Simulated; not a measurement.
A nudged elastic band was laid between two geometries of FGeH₃O (6 atoms, charge 0, multiplicity 1).

These are results of RKS PBE-D4/def2-SVP, not measurements.

```yaml
movable_images: 5
climbing_image: yes
spring: 5.0 eV/Å²
optimiser: quadratic models (default)
start_path: through a guess of the saddle point
force_threshold: 0.05 eV/Å
iteration_limit: 60
end_points: relaxed
```

First end point:

```xyz
6
Properties=species:S:1:pos:R:3
Ge 0.232 -0.055 0.039
F 0.161 0.047 1.797
H 1.699 0.122 -0.396
O -0.628 1.355 -0.635
H -1.584 1.321 -0.442
H -0.459 -1.398 -0.316
```

Last end point:

```xyz
6
Properties=species:S:1:pos:R:3
Ge 0.083 -0.249 -0.878
F 1.101 0.004 1.389
H 1.872 0.327 0.958
O -0.854 1.308 -0.826
H -1.719 1.197 -0.389
H -1.062 -1.194 -0.207
```

Question: What changes between the two ends?

Answer: Bonds broken: Ge1–F2, Ge1–H3. Bonds formed: F2–H3. FGeH3O becomes FH + GeH2O.

Question: Give the energies along the band, and the barrier.

Answer: The run converged. The highest image is number 3 of 0 to 6, 51.0 kcal/mol above the first end and 16.1 kcal/mol above the last; the last end lies 35.0 kcal/mol above the first. A vibrational analysis at the climbing image gives one clearly imaginary mode, 1076i cm⁻¹: a first-order saddle point. The orbitals stay closed-shell, which can raise the energy where a bond breaks towards radicals; this wasn't checked here.

```tsv
image	path coordinate (Å)	energy (kcal/mol)	Ge1–F2 (Å)	Ge1–H3 (Å)	F2–H3 (Å)
0	0.00	0.0	1.76	1.54	2.68
1	0.46	5.1	1.76	1.53	2.33
2	0.93	29.7	1.84	1.53	1.82
3	1.39	51.0	2.05	1.63	1.33
4	1.74	40.3	2.26	1.89	1.02
5	2.10	35.4	2.48	2.28	0.95
6	2.45	35.0	2.50	2.63	0.94
```

Question: What is the geometry of the highest image?

Answer: 
```xyz
6
Properties=species:S:1:pos:R:3
Ge 0.232 -0.059 -0.396
F 0.869 0.013 1.553
H 1.611 0.109 0.452
O -0.781 1.404 -0.621
H -1.734 1.198 -0.553
H -0.776 -1.272 -0.388
```

Question: What are the harmonic wavenumbers there?

Answer: 1076i, 170, 360, 453, 564, 633, 685, 742, 905, 1838, 1958, 3710 cm⁻¹.

The run took 73 s on 1 thread of Arm Neoverse V2, with other jobs on the host, peak memory 0.14 GiB.
